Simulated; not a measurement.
Reactions of CH8O3Si2, SMILES `CO[SiH](O)O[SiH3]`.

Gas-phase electronic energies from the program, PBE0-D4/def2-TZVP geometries. CCSD(T)/CBS adds triple-zeta CCSD(T) − MP2 to the extrapolated MP2 energy (def2 sets, frozen cores). This one scheme is used for every species. DFT in def2-TZVPP. For Br, Ga, Mg outer-core shells are correlated without core-valence functions, which leaves a few kJ/mol of doubt a bond. Scalar relativity is left out up to krypton. Each species was taken in one conformer, which may not be the lowest.

```csv
reaction,PBE0-D4 (eV),r2SCAN-D4 (eV),MP2/CBS(def2) (eV)
`CO[SiH](O)O[SiH3]` + `[NH2][GaH][O][SiH2]O` → `CO[SiH](O)O[SiH2]O` + `[NH2][GaH][O][SiH3]`,0.01,0.00,0.00
`CO[SiH](O)O[SiH3]` + `CO[SiH](N)O` → `CO[SiH](N)O[SiH3]` + `CO[SiH](O)O`,-0.03,-0.02,-0.03
`CO[SiH](O)O[SiH3]` + `COCC=N` → `CO[SiH2]O[SiH3]` + `COCC(=N)O`,1.03,1.07,1.22
`CO[SiH](O)O[SiH3]` + `CC[SiH](Cl)OC` → `CO[Si@H](O)C[Si@@H](Cl)OC` + `CO[SiH3]`,1.63,1.68,1.78
`CO[SiH](O)O[SiH3]` + `C[O][Mg][Br]` → `CO[SiH](Br)O[SiH3]` + `C[O][Mg][OH]`,1.07,1.09,0.96
`CO[SiH](O)O[SiH3]` + `O[Si]O` → `O[Si]O[SiH3]` + `CO[SiH](O)O`,0.06,0.07,0.07
`CO[SiH](O)O[SiH3]` + `COB(C)O` → `COB(C)O[SiH3]` + `CO[SiH](O)O`,0.16,0.16,0.16
`CO[SiH](O)O[SiH3]` + `F[SiH](F)S` → `F[SiH](F)S[SiH3]` + `CO[SiH](O)O`,0.32,0.38,0.39
`CO[SiH](O)O[SiH3]` + `[CH3][Zn][NH2]` → `CO[SiH](C)O` + `[NH2][Zn][O][SiH3]`,0.58,0.59,0.59
`CO[SiH](O)O[SiH3]` + HCl → `CO[SiH](O)Cl` + `O[SiH3]`,0.18,0.21,0.20
```

Q: Give the CCSD(T)/CBS values in the same order. (An estimate is asked.)

A: the program gave: 0.00, -0.03, 1.21, 1.74, 1.04, 0.07, 0.16, 0.42, 0.57, 0.26 eV.

Largest T1 diagnostic: 0.015, for `[NH2][Zn][O][SiH3]`.

Wall times of runs on species here (2 to 20 atoms): PBE0-D4/def2-TZVPP single point (28 runs), 0.2 to 38 s each on 2 to 4 threads, plus one NVIDIA H100 GPU for 8 of the runs; PBE0-D4/def2-TZVP vibrational analysis (16 runs), 1.5 s to 4 min each on 2 to 4 threads. They ran on various AMD EPYC and Arm Neoverse processors (where recorded). Some hosts and some GPUs were shared, so the times are rough. The program was a development build.
